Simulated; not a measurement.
Reaction (ligand exchange at a B–O bond): `BO[SiH2][SiH2]O` + `C[Si](O)(F)S` → `BO[Si](C)(F)S` + `O[SiH2][SiH2]O`

Gas-phase electronic energies from the program, PBE0-D4/def2-TZVP geometries. CCSD(T)/CBS adds triple-zeta CCSD(T) − MP2 to the extrapolated MP2 energy (def2 sets, frozen cores). DFT in def2-TZVPP. B3LYP here is the variant with VWN-RPA as its local correlation; programs differ in this. One conformer a species, not always the lowest.

```
             level  ΔE (kJ/mol)  difference from CCSD(T)/CBS
            PBE-D4          3.1                          0.4
         r2SCAN-D4          2.4                         -0.3
          B3LYP-D4          3.7                          1.0
           ωB97X-V          3.4                          0.7
           ωB97M-V          2.6                         -0.1
            B2PLYP          5.0                          2.3
               PBE          4.7                          2.0
              PBE0          4.8                          2.1
             B3LYP          6.3                          3.6
    MP2/def2-TZVPP          3.4                          0.7
SCS-MP2/def2-TZVPP          4.2                          1.5
   CCSD/def2-TZVPP          4.3                          1.6
     HF/def2-QZVPP          7.9                          5.2
SCS-MP2/def2-QZVPP          3.9                          1.2
     MP2/CBS(def2)          2.7                          0.0
    CCSD/CBS(def2)          3.6                          0.9
       CCSD(T)/CBS          2.7                            0
```

Largest T1 diagnostic among the species: 0.013.

In def2-TZVPP, CCSD(T) changes the Hartree–Fock value by −4.5 kJ/mol (the triples alone add −0.9 kJ/mol) and MP2 changes it by −4.6 kJ/mol.

CCSD(T)/CBS has its own doubt, a few kJ/mol and more with outer-core shells, so smaller differences from it don't rank the levels.

Wall-clock times of runs on species here (10 to 12 atoms): PBE-D4/def2-TZVPP single point (4 runs), 1.8 to 4.3 s each on 2 to 4 threads, plus one NVIDIA H100 GPU for one of the runs; PBE0-D4/def2-TZVP vibrational analysis (3 runs), 2.2 to 3 min each on 2 to 4 threads. They ran on AMD EPYC 7R13 or Arm Neoverse V1 (where recorded). Some hosts and some GPUs were shared with other jobs. The program was a development build.
